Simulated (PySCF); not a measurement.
Cl2CrO2, singlet, at a GFN2-xTB geometry (such geometries of metal compounds can be far from the true shape). Base run: BLYP/3-21G (PySCF).

PySCF was given this input:
```python
from pyscf import gto, scf, dft

mol = gto.M(
    atom='''
Cr    0.36161990   -0.06306063    0.11655214
O     1.44045237   -0.59234025   -0.86408389
O     0.79045337    0.20330658    1.58311746
Cl   -0.38616068    1.66825371   -0.64495912
Cl   -1.17419951   -1.39615227    0.14204619
''',
    basis='3-21g',
    verbose=5,
)

mf = dft.RKS(mol)
mf.xc = 'blyp'
mf.kernel()
```

Variants of this job, named by their change:

```
change                                                           ΔE vs base (eV)  <S^2>  SCF cycles        outcome
---------------------------------------------------------------  ---------------  -----  ----------  -------------
base                                                                        0.00  0.000          15      converged
charge = 1; multiplicity = 2                                                   -      -          20  not converged
charge = 0; multiplicity = 3; reference = restricted open-shell                -      -          50  not converged
charge = 0; multiplicity = 3                                                   ?      ?          17      converged
charge = -1; multiplicity = 2                                              -2.33  0.756          15      converged
charge = 0; multiplicity = 5                                                   -      -          34  not converged
charge = 2; multiplicity = 1                                                   -      -          50  not converged
charge = 1; multiplicity = 4                                               13.75  3.759          15      converged
reference = unrestricted                                                    0.00  0.000          16      converged
```

Q: Complete the blanks.

A: 
- charge = 0; multiplicity = 3, ΔE vs base (eV): 2.41
- charge = 0; multiplicity = 3, <S^2>: 2.004

Open shells are given as the SCF converged; they aren't shown to be the lowest states, and a large step between rows can be another state.

All states are at the same geometry, so the differences are vertical. Another spin state of an ion may lie lower. Anions depend strongly on diffuse functions, and one that lies above the neutral species isn't bound at this level. A row whose <S^2> is well above S(S+1) is a mixture of spin states.
